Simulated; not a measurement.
The gradient vanishes at this geometry of CH4F2Si (drawn as C[SiH](F)F).

```xyz
8

C     -0.9931     0.0173     0.1281
Si     0.8558     0.0217    -0.0707
F      1.4384    -1.4598     0.1740
F      1.2454     0.4326    -1.5786
H     -1.3514    -0.9856     0.3998
H     -1.3040     0.7167     0.9173
H     -1.4844     0.3182    -0.8079
H      1.5932     0.9387     0.8382
```
Charge 0, spin multiplicity 1.

Question: Minimum or saddle, according to PBE/def2-TZVP, restricted as run?

Answer: First-order saddle, 135i cm⁻¹. Harmonic wavenumbers (cm⁻¹): 135i, 231, 279, 330, 662, 707, 759, 815, 818, 894, 928, 1244, 1404, 1405, 2208, 2982, 3064, 3068. The lowest imaginary mode moves mainly H7, H5, H6. Stepping along it and relaxing lowers the energy by 0.046 eV: the bonds are kept (that point against this one: another conformation, F–Si–C–H torsions 59/61/62/179° against 1/119/121°), and the point group is then Cs (minimum).
